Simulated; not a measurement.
Species: the dubnium ion Db+. Configuration: [Rn] 5f14 6d2 7s2.

Method: scalar-relativistic Kohn-Sham, r2SCAN, spin-polarised, spherical densities, finite nucleus; open shells are filled with parallel spins first (spin-orbit coupling, left out, can overturn this in heavy ions); meta-GGA in the generalised Kohn-Sham scheme; Fermi nuclear charge, rms radius 5.96 fm (estimated from 0.836 A^(1/3) + 0.57 fm); computed with a radial shooting solver on a logarithmic mesh with Libxc functionals.

Energy parts (hartree):
total: -39452.8935
kinetic: 49661.7168
electron-nucleus: -102830.7423
Hartree: 14319.1086
exchange-correlation: -602.9766

Orbitals (lengths in bohr, moments of r in powers of bohr; <r^-3> diverges for s and p1/2):
orbital,occ.,eigenvalue (hartree),<r^4>,<r^-3>
1s down,1,-5946.187,9.321e-08,-
1s up,1,-5946.187,9.321e-08,-
2s up,1,-1175.335,0.00001185,-
2s down,1,-1175.333,0.00001185,-
2p up,3,-921.1078,0.00001277,85420
2p down,3,-921.1060,0.00001277,85420
3s down,1,-309.8320,0.0004174,-
3s up,1,-309.8319,0.0004174,-
3p down,3,-241.0876,0.0005657,21900
3p up,3,-241.0876,0.0005657,21900
3d up,5,-193.3076,0.0004489,2101
3d down,5,-193.3067,0.0004489,2101
4s up,1,-85.54055,0.007924,-
4s down,1,-85.53943,0.007924,-
4p up,3,-63.17462,0.01199,6172
4p down,3,-63.17385,0.01199,6171
4d up,5,-44.87641,0.01467,553.7
4d down,5,-44.87528,0.01467,553.7
4f up,7,-27.01129,0.01417,128.7
4f down,7,-27.01019,0.01417,128.7
5s up,1,-20.78675,0.1243,-
5s down,1,-20.78305,0.1244,-
5p up,3,-13.55537,0.2164,1638
5p down,3,-13.55272,0.2165,1638
5d up,5,-7.11527,0.3988,126.5
5d down,5,-7.11348,0.3982,126.5
6s up,1,-3.47079,2.780,-
6s down,1,-3.45500,2.709,-
6p up,3,-1.73334,7.633,263.3
6p down,3,-1.69186,7.346,271.3
5f up,7,-1.21025,1.810,18.03
5f down,7,-1.20173,1.726,18.17
7s up,1,-0.51664,124.3,-
7s down,1,-0.47174,147.2,-
6d up,2,-0.41558,61.78,9.001
6d down,0,-0.35475,70.57,8.939

The highest occupied level is 6d up at -11.309 eV. The density falls to 0.001 e/bohr^3 at r = 4.51 bohr. Summed over all electrons, <r^2> = 71.93 bohr^2, which gives a Langevin (diamagnetic) susceptibility term of -57 x 10^-6 cm^3/mol. The spin density at the nucleus is 30.10 e/bohr^3 (1s 0.51, 2s -3.75, 3s 2.09, 4s 3.55, 5s 1.08, 6s -73.35, 7s 99.97). The electron density at the nucleus is 2.136e+07 e/bohr^3 (large components only).

Time and hardware: the run behind this took 0.34 s of wall time on one thread (processor not recorded).
